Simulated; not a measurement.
Reactions of `CCO[SiH2]C`.

Gas-phase electronic energies from the program, PBE0-D4/def2-TZVP geometries. CCSD(T)/CBS is the MP2 limit (def2-TZVPP, def2-QZVPP) plus CCSD(T) − MP2 in def2-TZVPP, frozen cores. This one scheme is used for every species. Functionals use def2-TZVPP. Triplets are unrestricted, without spin–orbit coupling. Elements past krypton have def2 core potentials. For Cd, Ge, Te outer-core shells are correlated without core-valence functions, which leaves a few kJ/mol of doubt a bond. Scalar relativity is left out up to krypton. Each species was taken in one conformer, which may not be the lowest.

| reaction | CCSD(T)/CBS(def2) (eV) |
| --- | --- |
| `CCO[SiH2]C` + `B[SiH2]B` → `B[SiH2]B[SiH2]C` + ethanol | 1.07 |
| `CCO[SiH2]C` + `OB(O)[TeH]` → `C[SiH2][Te]B(O)O` + ethanol | ? |
| `CCO[SiH2]C` → `CO[SiH](C)C` | -0.37 |
| `CCO[SiH2]C` + `[SH][Cd][Cl]` → `C[S][Cd][Cl]` + `CO[SiH2]C` | ? |
| `CCO[SiH2]C` + `CBN` → `CBN[SiH2]C` + ethanol | 0.52 |
| `CCO[SiH2]C` + `[NH2][Ge][OH]` → `C[O][Ge][NH2]` + `CCO[SiH3]` | 1.02 |
| `CCO[SiH2]C` → `CCOC` + `[SiH2]` | 4.26 |
| `CCO[SiH2]C` → `C[SiH](C)CO` | 0.86 |
| `CCO[SiH2]C` → `CCO[SiH3]` + `[CH2]` (triplet) | ? |
| `CCO[SiH2]C` → `C[SiH2]O` + ethylene | 0.67 |

Question: Fill in the missing values. (Estimate.)

Answer: the program gave: `CCO[SiH2]C` + `OB(O)[TeH]` → `C[SiH2][Te]B(O)O` + ethanol: +0.22 eV; `CCO[SiH2]C` + `[SH][Cd][Cl]` → `C[S][Cd][Cl]` + `CO[SiH2]C`: +0.41 eV; `CCO[SiH2]C` → `CCO[SiH3]` + `[CH2]` (triplet): +5.01 eV.

Largest T1 diagnostic: 0.015, for `B[SiH2]B`.

Wall-clock times of runs on species here (3 to 15 atoms): PBE0-D4/def2-TZVPP single point (21 runs), 0.25 to 6.5 s each on 2 to 4 threads, plus one NVIDIA H100 GPU for 2 of the runs; PBE0-D4/def2-TZVP vibrational analysis (17 runs), 0.9 s to 5.2 min each on 2 to 4 threads. They ran on various AMD EPYC and Arm Neoverse processors (where recorded). Some hosts and some GPUs were shared, so the times are rough. The program was a development build.
